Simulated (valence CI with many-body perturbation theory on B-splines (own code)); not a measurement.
The numbers below are computed, except where a source is named.
## Sensitivity of CI+MBPT for Cm55+

Level of theory: configuration interaction combined with many-body perturbation theory (CI+MBPT): five valence electrons over a frozen Dirac-Fock core [Kr], radial functions for each j: 6 s, 6 p, 5 d, 5 f, 1 g, with the one-electron correlation potential Σ1, the two-electron term Σ2, the three-electron term Σ3, Breit, model QED; selected CI, second order for the rest, scaled by the run's own slope (own B-spline code, finite nucleus).

The last digits are not significant, and no measured levels were compared; by estimate large intervals hold to a few tenths of a per cent, small ones and those within an open d or f shell to about a per cent. Only levels of the ground parity were solved; by the run's estimate the other parity begins above the list, which can be wrong where configurations are misplaced.

The reference run has the lowest level (4d3/2^4 4d5/2) J=5/2 and an ionisation energy of 3361.56 eV. Its largest variational space holds 9998 state functions.

Levels are named by their leading jj configuration (3d3/2^4 stands for four electrons in 3d with j = 3/2), which in mixed levels can hold well under half, so a name can repeat and another be missing. Letters in brackets count levels of one name in rising energy.

Changed runs:
A. Breit term on → off; QED terms on → off
B. size limit of the variational space 10000 → 3000; second order for the rest on → off
C. natural orbitals for correlation on → off; selection threshold (hartree) 2e-08 → 2e-07
D. Davidson tolerance 2e-05 → 0.03 (bad on purpose)

Excitation energies of the reference run in cm⁻¹, and shifts in cm⁻¹:

| Level | Reference | A | B | C | D |
| --- | --- | --- | --- | --- | --- |
| (4d3/2^3 4d5/2^2) J=5/2 [a] | 514375 | +7854 | +149 | -597 | 0 |
| (4d3/2^3 4d5/2^2) J=7/2 [a] | 565941 | +9140 | +324 | -221 | +0.1 |
| (4d3/2^3 4d5/2^2) J=3/2 [a] | 574112 | +7467 | -165 | -79 | -0.1 |
| (4d3/2^3 4d5/2^2) J=11/2 | 576675 | +11989 | -128 | -365 | +0.1 |
| (4d3/2^3 4d5/2^2) J=9/2 | 599494 | +10373 | +249 | -64 | +0.1 |
| (4d3/2^3 4d5/2^2) J=5/2 [b] | 616956 | +9088 | +379 | +226 | +0.4 |
| (4d3/2^3 4d5/2^2) J=7/2 [b] | 634755 | +9316 | +433 | +258 | +0.2 |
| (4d3/2^3 4d5/2^2) J=1/2 | 637355 | +7927 | -651 | +402 | 0 |
| (4d3/2^3 4d5/2^2) J=3/2 [b] | 719631 | +7297 | -84 | +1112 | 0 |
| (4d3/2^2 4d5/2^3) J=5/2 [a] | 1073940 | +15557 | -72 | -778 | -0.1 |
| (4d3/2^2 4d5/2^3) J=7/2 [a] | 1116200 | +17072 | +211 | -531 | +0.1 |
| (4d3/2^2 4d5/2^3) J=11/2 | 1122330 | +19767 | -25 | -708 | +0.1 |
| Ionisation energy (eV) | 3361.56 | +1.82 | -0.13 | -0.19 | 0 |

Cost: 5 timed runs behind this took 33 to 52 s of wall time each (median 46 s), on one thread of Arm Neoverse V2. The hosts were shared, so the times are rough.
